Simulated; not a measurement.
A nudged elastic band was laid between two geometries of C2H5NOSn (10 atoms, charge 0, multiplicity 1).

Theory: RKS PBE-D4/def2-SVP.

```json
{
  "movable images": "5",
  "climbing image": "yes",
  "spring": "5.0 eV/Å²",
  "optimiser": "quadratic models (default)",
  "start path": "through a guess of the saddle point",
  "force threshold": "0.05 eV/Å",
  "iteration limit": "60",
  "end points": "relaxed"
}
```

Initial state:

```xyz
10
Properties=species:S:1:pos:R:3
C 0.908 0.896 -0.189
C 1.137 0.138 0.916
O 0.324 -0.916 1.255
Sn -1.178 -0.981 -0.139
N -0.142 0.551 -1.083
H 1.553 1.749 -0.454
H 1.976 0.309 1.609
H -1.089 -2.478 -0.990
H -2.752 -0.674 0.545
H -0.653 1.354 -1.464
```

Final state:

```xyz
10
Properties=species:S:1:pos:R:3
C 0.926 0.982 -0.438
C 1.628 0.519 0.705
O 1.191 -0.668 1.135
Sn -1.448 -0.966 0.397
N -0.351 0.617 -0.632
H 1.349 1.829 -1.006
H 1.460 -0.785 2.071
H -0.835 -2.327 -0.545
H -2.919 -0.546 -0.521
H -0.917 1.294 -1.161
```

Task: What changes between the two ends?

Result: Bonds broken: C2–H7, O3–Sn4. Bonds formed: O3–H7.

Task: Give the energies along the band, and the barrier.

Result: It converged. The highest image is number 4 of 0 to 6, 327.3 kJ/mol above the first end and 100.4 kJ/mol above the last; the last end lies 226.9 kJ/mol above the first. The profile has 2 maxima (images 2, 4) with wells between them (image 3): this band takes more than one step, which may be the mechanism or a detour left from its start path. Neighbouring images differ by up to 3.1 eV, so the band resolves the path poorly. A vibrational analysis at the climbing image gives one clearly imaginary mode, 1680i cm⁻¹: a first-order saddle point. The orbitals stay closed-shell, which can raise the energy where a bond breaks towards radicals; this wasn't checked here.

| image | path coordinate (Å) | energy (kJ/mol) | C2–H7 (Å) | O3–Sn4 (Å) | O3–H7 (Å) |
| --- | --- | --- | --- | --- | --- |
| 0 | 0.00 | 0.0 | 1.10 | 2.05 | 2.09 |
| 1 | 0.89 | 14.1 | 1.10 | 2.14 | 2.09 |
| 2 | 1.79 | 28.7 | 1.12 | 2.52 | 2.09 |
| 3 | 2.68 | 25.4 | 1.10 | 2.26 | 1.95 |
| 4 | 3.58 | 327.3 | 1.31 | 2.49 | 1.15 |
| 5 | 3.97 | 258.5 | 1.66 | 2.67 | 0.98 |
| 6 | 4.36 | 226.9 | 1.90 | 2.76 | 0.98 |

Task: What is the geometry of the highest image?

Result: 
```xyz
10
Properties=species:S:1:pos:R:3
C 0.933 0.970 -0.360
C 1.552 0.299 0.704
O 0.939 -0.855 1.157
Sn -1.391 -0.974 0.278
N -0.341 0.631 -0.665
H 1.392 1.871 -0.799
H 1.726 -0.352 1.832
H -0.882 -2.437 -0.536
H -2.958 -0.559 -0.465
H -0.888 1.355 -1.144
```

Run time: 6.8 min on 2 threads of AMD EPYC 7B13 (Zen 3) (shared host), peak memory 0.23 GiB.
